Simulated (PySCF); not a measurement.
Isomers of C6H9N. Theory: PySCF, TDDFT B3LYP/def2-SVPD, vertical, gas phase, core orbitals frozen in the response. Geometries: GFN2-xTB; one conformer of each isolated species. Triplets are in the Tamm–Dancoff approximation.

A. `NCC1=CCC=C1`
B. `C=CC(C)(C)C#N`
C. `[H]/N=C\CCC1C=C1`

Lowest singlet levels (six at most, fewer where fewer were computed) with oscillator strengths:

1. 172 nm (f 0.042); 169 nm (f 0.200); 165 nm (f 0.102); 163 nm (f 0.029); 162 nm (f 0.003); 157 nm (f 0.029); T1 4.57 eV
2. 244 nm (f 0.004); 211 nm (f 0.044); 210 nm (f 0.000); 201 nm (f 0.003); 191 nm (f 0.016); 184 nm (f 0.006); T1 4.07 eV
3. 252 nm (f 0.040); 236 nm (f 0.071); 216 nm (f 0.017); 201 nm (f 0.021); 195 nm (f 0.001); 191 nm (f 0.023); T1 3.16 eV

Task: Match each spectrum to its molecule.

Result: 1 = B, 2 = C, 3 = A.
- A: S1 at 4.92 eV, HOMO→LUMO (85%), HOMO-1→LUMO (14%); Löwdin shares by element: HOMO carbon 75% or more (atoms not listed hold the other 25%); LUMO carbon 71% or more (atoms not listed hold the other 29%); HOMO -6.11 and LUMO -0.75 eV.
- B: S1 at 7.20 eV, HOMO→LUMO+1 (89%); Löwdin shares by element: HOMO carbon 84% or more (atoms not listed hold the other 16%); LUMO carbon 69% or more, hydrogen 12% or more (atoms not listed hold the other 19%); HOMO -7.82 and LUMO -0.41 eV.
- C: S1 at 5.08 eV, HOMO→LUMO (61%), HOMO→LUMO+1 (22%), HOMO-1→LUMO (10%); Löwdin shares by element: HOMO nitrogen 42%, carbon 27% or more (atoms not listed hold the other 31%); LUMO carbon 59% or more, nitrogen 13% (atoms not listed hold the other 28%); HOMO -6.94 and LUMO -0.60 eV.

Run times: 3 timed runs behind this (TDDFT B3LYP/def2-SVPD; inputs of 16 atoms) took 34 to 60 s of wall time each, on one thread of Arm Neoverse N1 or Intel Xeon 6975P-C (where recorded). Some hosts were shared, so the times are rough.
